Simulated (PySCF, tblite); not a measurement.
C4H4O3Si.
Geometry (GFN2-xTB, Å), atoms numbered from 1 in this order:
```xyz
12
C4H4O3Si angstrom
O      2.034    0.955    0.660
C      2.268   -0.149    0.258
O      1.373   -1.013   -0.208
C      0.092   -0.544   -0.204
C     -1.041   -1.146   -0.601
C     -2.031   -0.076   -0.319
O     -3.222   -0.075   -0.488
Si    -0.625    1.127    0.355
H      3.271   -0.598    0.222
H     -1.212   -2.127   -1.012
H     -0.613    1.377    1.788
H     -0.293    2.272   -0.478
```

The calculation used CAM-B3LYP/def2-SVPD in PySCF (dipole) on a GFN2-xTB geometry, gas phase.

Take the most abundant isotopes and a rigid rotor. The values belong to one conformer with, in the numbering `[O:1]=[CH:2][O:3][C:4]1=[CH:5][C:6](=[O:7])[SiH2:8]1`, O1–C2–O3–C4 0°, C2–O3–C4–C5 180°.

(1) What are A, B and C (cm⁻¹)?

(2) What kind of rotor is it?

(3) Is it planar, by Δ = Ic − Ia − Ib?

(4) List the rotational levels J(Ka,Kc) to J = 3 (K).

(5) Which lines would a microwave search look for?

(6) Estimate the classical rotational partition function at 10 K, 50 K and 100 K.

Results:

(1) Ia = 115.00, Ib = 418.93, Ic = 527.85 u·Å²; 505379 MHz·u·Å²/I gives 4395, 1206 and 957.4 MHz, that is A = 0.14659, B = 0.04024, C = 0.03194 cm⁻¹.

(2) An asymmetric top. Ray's parameter κ = (2B − A − C)/(A − C) = -0.855; −1 is the prolate and +1 the oblate limit.

(3) Not planar: Δ = Ic − Ia − Ib = -6.08 u·Å². For a rigid frame Δ = −2 Σ m c², so Σ m c² = 3.04 u·Å² lies off the ab plane, practically all of it from hydrogen. The atom farthest from that plane is 1.23 Å away.

(4) Above 0(0,0), as E/k:
J = 1: 1(0,1) 0.104, 1(1,1) 0.257, 1(1,0) 0.269
J = 2: 2(0,2) 0.311, 2(1,2) 0.453, 2(1,1) 0.488, 2(2,1) 0.947, 2(2,0) 0.948
J = 3: 3(0,3) 0.620, 3(1,3) 0.746, 3(1,2) 0.817, 3(2,2) 1.259, 3(2,1) 1.262, 3(3,1) 2.054, 3(3,0) 2.054
The levels of one J sum to (2J + 1)J(J + 1)(A + B + C)/3.

(5) The dipole components are |μa| = 4.06 D, |μb| = 1.42 D, |μc| = 0.00 D; the mirror of this Cs structure is the ab plane, so μc vanishes by symmetry and there are no c-type lines. Intensities carry the squares of the components, which stand as 1.00 : 0.12 (a : b). Some lines, for components of 0.1 D or more:

| type | branch | J(Ka,Kc) | MHz | lower level (cm⁻¹) |
| --- | --- | --- | --- | --- |
| a | Q | 5(2,3) ← 5(2,4) | 475 | 1.523 |
| a | Q | 2(1,1) ← 2(1,2) | 747 | 0.315 |
| b | R | 2(0,2) ← 1(1,1) | 1125 | 0.179 |
| b | Q | 1(1,0) ← 1(0,1) | 3437 | 0.072 |
| a | R | 2(1,2) ← 1(1,1) | 4079 | 0.179 |
| b | R | 1(1,1) ← 0(0,0) | 5352 | 0.000 |
| a | R | 3(0,3) ← 2(0,2) | 6436 | 0.216 |
| a | R | 4(3,1) ← 3(3,0) | 8685 | 1.428 |
| a | R | 4(2,2) ← 3(2,1) | 8782 | 0.877 |
| b | Q | 4(2,2) ← 4(1,3) | 8928 | 0.872 |
| b | Q | 2(2,0) ← 2(1,1) | 9578 | 0.339 |
| a | R | 5(1,5) ← 4(1,4) | 10140 | 0.790 |
| b | Q | 2(2,1) ← 2(1,2) | 10311 | 0.315 |
| a | R | 5(0,5) ← 4(0,4) | 10551 | 0.715 |
| a | R | 5(2,4) ← 4(2,3) | 10788 | 1.163 |
| a | R | 5(4,2) ← 4(4,1) | 10850 | 2.490 |
| a | R | 5(1,4) ← 4(1,3) | 11375 | 0.872 |
| b | R | 5(1,5) ← 4(0,4) | 12381 | 0.715 |
| b | R | 3(2,1) ← 2(1,2) | 16872 | 0.315 |
| b | R | 5(2,4) ← 4(1,3) | 19509 | 0.872 |
| b | R | 5(2,3) ← 4(1,4) | 22470 | 0.790 |
| b | R | 3(3,0) ← 2(2,1) | 23064 | 0.659 |
| b | R | 5(3,3) ← 4(2,2) | 27264 | 1.170 |
| b | R | 4(4,0) ← 3(3,1) | 31846 | 1.428 |
| b | R | 5(5,0) ← 4(4,1) | 40635 | 2.490 |

(6) Point group Cs, symmetry number σ = 1; q = (√π/σ)·√((kT/h)³/(ABC)), k/h = 20836.6 MHz/K: 2370 at 10 K, 26500 at 50 K, 74800 at 100 K.

Its GFN2-xTB frequencies are all real (lowest 77 cm⁻¹). Constants of a rigid frame at the computed geometry: no zero-point averaging, no centrifugal distortion.

Wall-clock times with 12 atoms in the input: TDDFT CAM-B3LYP/def2-SVPD in PySCF, 1.7 min, on one thread of Intel Xeon at 2.5 GHz. Time covers all that its run computed. The hosts were shared, so the times are rough.
